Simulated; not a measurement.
Input (PBE/def2-TZVPD):

Input:
```yaml
crystal:
  periodic: [false, false, false]
  atoms:
    - {symbol: C, position_ang: [2.55019524, -0.17713440, -0.02550029]}
    - {symbol: C, position_ang: [1.13854011, -0.64267488, -0.20346383]}
    - {symbol: C, position_ang: [0.02169370, 0.08751292, -0.23382089]}
    - {symbol: C, position_ang: [-0.01830150, 1.58444994, -0.09763968]}
    - {symbol: C, position_ang: [-1.32054479, -0.58008564, -0.40971188]}
    - {symbol: C, position_ang: [-2.24630246, -0.43967619, 0.80422641]}
    - {symbol: H, position_ang: [2.99502359, -0.62478543, 0.86860053]}
    - {symbol: H, position_ang: [3.17155275, -0.48860569, -0.87059676]}
    - {symbol: H, position_ang: [2.63548184, 0.90382861, 0.07071613]}
    - {symbol: H, position_ang: [1.02748482, -1.71829226, -0.31878792]}
    - {symbol: H, position_ang: [-0.60572647, 2.02427917, -0.90927340]}
    - {symbol: H, position_ang: [0.96965149, 2.03852763, -0.11485842]}
    - {symbol: H, position_ang: [-0.50320171, 1.88304900, 0.83580681]}
    - {symbol: H, position_ang: [-1.82215177, -0.15110559, -1.28533748]}
    - {symbol: H, position_ang: [-1.16809339, -1.63987358, -0.62464721]}
    - {symbol: H, position_ang: [-2.48756066, 0.60418819, 1.01043230]}
    - {symbol: H, position_ang: [-1.77724524, -0.85805533, 1.69709819]}
    - {symbol: H, position_ang: [-3.18689703, -0.96750533, 0.63630811]}
basis:
  gaussian:
    orbitals: def2-TZVPD
hamiltonian:
  xc: {name: PBE}
total_charge: 1
magnetization: {spin_polarized: true, initial_magnetization: 1}
```

Output:

```
Functional definition: PBE
integrals: 0.31 GiB planned
1656 factors; their error is unknown
0.49 GiB of the device are held for the grids
2.03 GiB of device memory are held for the factors and their scratch space
mean field: 2.75 GiB planned
mean field evaluation 1: about -6375.6171 eV, gradient 7.5e1 eV
mean field evaluation 2: about -6334.7571 eV, gradient 1.1e2 eV
mean field evaluation 4: about -6401.8206 eV, gradient 1.1e1 eV
mean field evaluation 8: about -6402.4226 eV, gradient 4.5e-1 eV
mean field evaluation 16: about -6402.3422 eV, gradient 2.0e-3 eV
mean field -6402.34220525 eV, -235.2817363797 hartree, gradient 7.8e-5 eV, S^2 0.752053; 2 other end points of the search recorded, 0 dependent functions left out
reference -6402.34225701 eV, -235.2817382816 hartree; 24, 23 occupied and 306, 307 virtual orbitals, 1656 factors
Total energy: -6402.34225701 eV, -235.2817382816 hartree
```
